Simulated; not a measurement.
The lanthanum ion La+, configuration [Xe] 5d2 (the NIST ground configuration).

Method: Dirac Kohn-Sham, LDA (Slater exchange, Perdew-Zunger correlation), spin-unpolarised, spherical densities, finite nucleus; open shells fill j = l - 1/2 first; Fermi nuclear charge, rms radius 4.855 fm; computed with a radial shooting solver on a logarithmic mesh with Libxc functionals.

Energy parts (eV):
| part | energy |
|---|---|
| total | -231038.05 |
| kinetic | 247163.68 |
| electron-nucleus | -562033.33 |
| Hartree | 89201.71 |
| exchange-correlation | -5370.11 |

Orbitals (lengths in bohr, moments of r in powers of bohr; <r^-3> diverges for s and p1/2; r(90%) holds 90 % of the orbital's charge):
orbital,occ.,eigenvalue (eV),r(90%),<r^-3>,small-component weight
1s1/2,2,-38679.00,0.0452,-,4.44e-02
2s1/2,2,-6159.187,0.166,-,9.60e-03
2p1/2,2,-5812.012,0.148,-,9.65e-03
2p3/2,4,-5399.420,0.156,6676,9.09e-03
3s1/2,2,-1319.870,0.419,-,2.92e-03
3p1/2,2,-1173.105,0.413,-,2.86e-03
3p3/2,4,-1092.737,0.430,1334,2.71e-03
3d3/2,4,-834.5293,0.404,217.9,2.59e-03
3d5/2,6,-817.3155,0.409,198.8,2.55e-03
4s1/2,2,-269.1606,0.941,-,8.99e-04
4p1/2,2,-215.1483,0.983,-,8.34e-04
4p3/2,4,-197.9206,1.02,286.6,7.83e-04
4d3/2,4,-109.1907,1.15,38.57,6.42e-04
4d5/2,6,-106.2023,1.16,34.88,6.28e-04
5s1/2,2,-42.8232,2.24,-,2.01e-04
5p1/2,2,-28.1469,2.57,-,1.59e-04
5p3/2,4,-25.6224,2.70,41.58,1.46e-04
4f5/2,0,-8.5130,2.06,3.698,3.06e-04
4f7/2,0,-8.2377,2.09,3.596,3.01e-04
6s1/2,0,-7.6887,5.94,-,3.07e-05
5d3/2,2,-7.4200,4.48,2.540,6.04e-05
5d5/2,0,-7.2278,4.56,2.257,5.82e-05
6p1/2,0,-5.0214,7.33,-,2.07e-05
6p3/2,0,-4.7535,7.61,4.481,1.94e-05
6d3/2,0,-1.9015,13.2,0.3101,8.93e-06
6d5/2,0,-1.8778,13.4,0.2823,8.80e-06

The highest occupied level is 5d3/2 at -7.420 eV. The configuration is held as typed, so some empty levels lie below it. The density falls to 0.001 e/bohr^3 at r = 4.41 bohr. Summed over all electrons, <r^2> = 60.08 bohr^2, which gives a Langevin (diamagnetic) susceptibility term of -47.6 x 10^-6 cm^3/mol. The electron density at the nucleus is 3.502e+05 e/bohr^3.

Timing: the run behind this took 0.17 s of wall time on one thread (processor not recorded).
